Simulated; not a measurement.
Values are calculated unless marked as measured or tabulated.
Task: These are the eigenvalues of the occupied orbitals of an atom or ion with whole-number occupations (eV). Code: a radial shooting solver on a logarithmic mesh with Libxc functionals. Model: scalar-relativistic Kohn-Sham, AM05, spin-polarised, spherical densities, finite nucleus; Fermi nuclear charge, rms radius of each element as measured or else 0.836 A^(1/3) + 0.57 fm.

orbital  eigenvalue
1s down   -138892.9
1s up     -138892.9
2s up     -26731.18
2s down   -26731.15
2p up     -21596.61
2p down   -21596.58
3s up     -6903.589
3s down   -6903.199
3p up     -5502.022
3p down   -5501.611
3d up     -4418.290
3d down   -4417.953
4s up     -1829.863
4s down   -1829.577
4p up     -1373.273
4p down   -1373.010
4d up     -960.8001
4d down   -960.5074
4f up     -540.7156
4f down   -540.3041
5s up     -418.5736
5s down   -417.3579
5p up     -272.3139
5p down   -270.8219
5d up     -131.8201
5d down   -130.1135
6s up      -58.3562
6s down    -56.6966
6p up      -24.8951
6p down    -23.4620
5f up       -4.9868
5f down     -3.2473
6d up       -1.0912

Which element is it, and in what charge state? The configuration may be excited. Open shells, if any, are filled with parallel spins first.

Result: Z = 99, einsteinium, charge 0: Es in [Rn] 5f11 6d2. The list shows which subshells hold electrons but not how many an open one holds; the 1s level, -5104.2 hartree, gives Z - s = 101.0 by -(Z - s)^2/2, which with screening and relativity narrows Z to a few neighbours, and the depths of the outer levels then fix element, charge and occupations together.

The run behind this took 0.39 s of wall time on one thread (processor not recorded).
